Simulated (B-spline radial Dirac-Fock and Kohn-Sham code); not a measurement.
# X-ray lines that fill the 2p3/2 vacancy in Cm²⁺

System: the Cm²⁺ ion, configuration [Rn] 5f8.

Input file task.json (cfg lists n, l and occupation; rrms is the nuclear radius in fm):

```json
{"items": [{
  "Z": 96,
  "q": 2,
  "cfg": [[1, 0, 2], [2, 0, 2], [2, 1, 6], [3, 0, 2], [3, 1, 6], [3, 2, 10], [4, 0, 2], [4, 1, 6], [4, 2, 10], [4, 3, 14], [5, 0, 2], [5, 1, 6], [5, 2, 10], [5, 3, 8], [6, 0, 2], [6, 1, 6]],
  "A": 247,
  "rrms": 5.8153,
  "do": ["binding", "quiet", "decay"],
  "holes": ["K", "L1", "L2", "L3", "M1", "M2", "M3", "M4", "M5", "N1", "N2", "N3", "N4", "N5", "N6", "N7"]
}]}
```

Command: `python xray_run.py task.json out`

Model: independent-particle rates on relativistic LDA orbitals of the hole state (multipoles up to L = 3, Coulomb Auger matrix elements, transition energies from Dirac-Fock). Program: a B-spline atomic structure program.

```
 line  multipole  energy (eV)  width (meV)  share (%)
   Lℓ         E1      12624.7          210       4.81
L3-M2         E2      13023.3         2.76     0.0633
L3-M3         E2      14123.3         2.53     0.0579
  Lα2         E1      14743.1          331       7.59
  Lα1         E1      14958.1         2910       66.7
  Lβ6         E1      17278.6         54.2       1.24
 Lβ15         E1      18045.8         67.3       1.54
  Lβ2         E1      18099.3          621       14.2
L3-N6         E2      18481.7         1.03     0.0236
L3-N7         E2      18495.7         5.66      0.130
  Lβ7         E1      18580.5         14.5      0.332
L3-O4         E1      18839.9         13.7      0.314
  Lβ5         E1      18850.8          126       2.89
L3-P1         E1      18913.0         2.93     0.0670
```

The listed lines hold 100.0 % of the radiative rate. The radiative width is 4.36 eV in the length form and 4.43 eV in the velocity form; the two differ because the transition energies are not eigenvalue differences of the potential that gave the orbitals.

Values without a named source are computed, but for edge energies of neutral atoms, which are taken from tables.
